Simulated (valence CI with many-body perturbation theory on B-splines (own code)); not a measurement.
The numbers below are computed, except where a source is named.
## Sensitivity of CI+MBPT for Ds XCVIII

Method: relativistic CI+MBPT: three valence electrons over a frozen Dirac-Fock core [Ne], radial functions for each j: 6 s, 6 p, 5 d, 3 f, 1 g, with the one-electron correlation potential Σ1, the two-electron term Σ2, the three-electron term Σ3, Breit, model QED; selected CI, second order for the rest, scaled by the run's own slope (own B-spline code, finite nucleus).

No measured spectrum was set against this ion. As an estimate, large intervals hold to a few tenths of a per cent, small ones and those within an open d or f shell to about a per cent.

The reference run has the lowest level (3s^2 3p1/2) J=1/2 and an ionisation energy of 18633.6 eV. Its largest variational space holds 2886 state functions.

Levels are named by their leading jj configuration (3d3/2^4 stands for four electrons in 3d with j = 3/2), which in mixed levels can hold well under half, so a name can repeat and another be missing. Letters in brackets count levels of one name in rising energy.

Changed runs:
A. box radius (bohr) 0.86008 → 2.55; scale of Σ2 1 → 0.5
B. averaging of valence orbitals over low configurations on → off; screening of Σ1 on → off
C. box radius (bohr) 0.86008 → 2.55
D. size limit of the variational space 10000 → 300; second order for the rest on → off (bad on purpose)

Excitation energies of the reference run in cm⁻¹, and shifts in cm⁻¹:

| Level | Reference | A | B | C | D |
| --- | --- | --- | --- | --- | --- |
| (3s 3p1/2^2) J=1/2 | 2602550 | +744 | +25 | -1.2 | +292 |
| (3s^2 3p3/2) J=3/2 | 22029600 | -1269 | +71 | -1.6 | +1121 |
| (3s 3p1/2 3p3/2) J=3/2 [a] | 24172100 | -2210 | +102 | -2.7 | +837 |
| (3s 3p1/2 3p3/2) J=5/2 | 24427200 | -1188 | +97 | -2.7 | +1019 |
| (3s 3p1/2 3p3/2) J=3/2 [b] | 24612000 | -704 | +118 | -2.6 | +1094 |
| (3s 3p1/2 3p3/2) J=1/2 | 24835600 | +1033 | +97 | -2.7 | +616 |
| (3s^2 3d3/2) J=3/2 | 25275100 | +2580 | +137 | -2.4 | +1875 |
| (3s 3p1/2 3d3/2) J=3/2 [a] | 26954300 | -1387 | +167 | -3.4 | +519 |
| (3s 3p1/2 3d3/2) J=5/2 | 27233500 | -284 | +178 | -3.4 | +769 |
| (3p1/2^2 3p3/2) J=3/2 | 27269700 | +653 | +135 | -3.7 | +1393 |
| (3s 3p1/2 3d3/2) J=1/2 | 27648400 | +2081 | +208 | -3.5 | +184 |
| (3s 3p1/2 3d3/2) J=3/2 [b] | 27857500 | +3082 | +163 | -3.6 | +1763 |
| Ionisation energy (eV) | 18633.6 | -0.14 | +0.016 | -0.0004 | -0.086 |

Timing: 5 timed runs behind this took 6.1 to 9.2 s of wall time each (median 8.6 s), on one thread of Arm Neoverse V1. The hosts were shared, so the times are rough.
